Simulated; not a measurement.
The gradient vanishes at this geometry of [SiH5]−.

```xyz
6

Si     0.0000     0.0000    -0.0460
H      0.0000     0.0000     1.4764
H      1.5620     0.0000    -0.3576
H      0.0000     1.5620    -0.3576
H     -1.5620     0.0000    -0.3576
H      0.0000    -1.5620    -0.3576
```
Charge -1, spin multiplicity 1.

Is this stationary point a minimum or a saddle point for PBE-D3(BJ)/def2-TZVPD, restricted? Give the evidence from the Hessian.

First-order saddle, 347i cm⁻¹. Harmonic wavenumbers (cm⁻¹): 347i, 846, 846, 891, 1046, 1046, 1260, 1340, 1622, 1622, 1792, 2010. The lowest imaginary mode moves mainly H4, H3, H6, H5. Stepping along it and relaxing lowers the energy by 1.92 kcal/mol: the bonds are kept, in a shape that is trigonal bipyramidal (that point against this one: H–Si 1.54/1.63 against 1.52/1.59 Å; sorted bond angles differing by up to 37°), and the point group is then D3h (minimum). The finite-difference Hessian keeps the D3 coordination weights fixed.
